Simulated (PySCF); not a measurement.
## Dipole response of Po (polonium, neutral)

[Xe] 4f14 5d10 6s2 6p4, high-spin 3P determinant. Calculation: PySCF 2.14, in aug-cc-pwCVDZ-PP with ECP60MDF (6s5p4d1f, 48 functions); scalar relativity through the core potential. Coupled (time-dependent) response in atomic units; α is the mean over directions. A double-zeta set is small for polarisabilities.

| method | mean α (bohr³) | α xx, yy, zz | C₆ (like pair) | S(−4) |
| --- | --- | --- | --- | --- |
| UHF | 43.24 | 39.62, 50.49, 39.62 | 533.1 | 409.4 |
| PBE | 47.03 | 42.76, 55.56, 42.76 | 584.3 | 536.8 |
| PBE0 | 45.28 | 41.33, 53.16, 41.33 | 559.5 | 474.3 |
| HSE06 | 45.66 | 41.72, 53.55, 41.72 | 565.7 | 483.2 |
| wB97M-V | 44.76 | 40.87, 52.54, 40.87 | 542.8 | 486.9 |

S(−4) is the Cauchy moment in α(ω) = α(0) + S(−4) ω² + …

Reference α: 44 ± 4 bohr³ (recommended; Schwerdtfeger and Nagle, table of static dipole polarizabilities (2023 update)). Published C₆: 424.0 (Gould and Bucko (2016)).

Spin-orbit coupling is absent.

α(iu) at UHF:

```
u (hartree)  α(iu) (bohr³)
          0          43.24
     0.0500          42.25
      0.100          39.64
      0.200          32.41
      0.300          25.49
      0.500          15.96
      0.750          9.845
       1.00          6.765
       1.50          3.953
       2.00          2.715
       3.00          1.590
       5.00         0.7575
```

A single London oscillator, α(iu) = α/(1 + u²/ω²), gives C₆ = (3/4) ω α². Matching the computed C₆ needs ω = 4 × 533.1 / (3 × 43.24²) = 0.380 hartree.

The components differ because the open shell of this determinant is not spherical; for a pure term their mean is the scalar polarisability.

Energies and moments cover only the electrons outside the core potential. Spin-orbit coupling is strong in this species (close to jj coupling), so the high-spin LS determinant is a model state, not a physical level.
